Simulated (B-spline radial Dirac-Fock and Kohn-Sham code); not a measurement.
## Auger parameter of bohrium: the M5 level and its strongest M5-NN line

Model: ΔSCF Dirac-Fock with Breit, self-energy and vacuum polarisation, finite nucleus, configuration average. Program: a radial B-spline solver. The modified Auger parameter α′ is the binding energy plus the kinetic energy of the Auger electron; it does not depend on the energy zero. For free ions it tends to fall with charge, since less charge screens the final holes.

| species | configuration | binding 3d5/2 (eV) | Auger line | kinetic (eV) | α′ (eV) |
| --- | --- | --- | --- | --- | --- |
| Bh | [Rn] 5f14 6d5 7s2 | 5442.5 | N6N7 J=6 | 3755.0 | 9197.4 |
| Bh⁺ | [Rn] 5f14 6d4 7s2 | 5453.3 | N6N7 J=6 | 3742.6 | 9195.8 |
| Bh²⁺ | [Rn] 5f14 6d4 7s1 | 5462.9 | N6N7 J=6 | 3731.9 | 9194.8 |
| Bh³⁺ | [Rn] 5f14 6d4 | 5473.4 | N6N7 J=6 | 3720.5 | 9193.9 |
| Bh⁴⁺ | [Rn] 5f14 6d3 | 5487.3 | N6N7 J=6 | 3705.5 | 9192.8 |
| Bh⁵⁺ | [Rn] 5f14 6d2 | 5502.2 | N6N7 J=6 | 3689.7 | 9191.9 |
| Bh⁶⁺ | [Rn] 5f14 6d1 | 5517.9 | N6N7 J=6 | 3673.2 | 9191.1 |
| Bh⁷⁺ | [Rn] 5f14 | 5534.4 | N6N7 J=6 | 3656.0 | 9190.4 |

Values without a named source are computed, but for edge energies of neutral atoms, which are taken from tables.

Of two of the runs behind this, the shorter needed 41 s of wall time and the longer 84 s, on one thread of Intel Xeon 6975P-C (Granite Rapids) or Intel Xeon Platinum 8375C (Ice Lake). The hosts were shared with other jobs, which can slow a run.
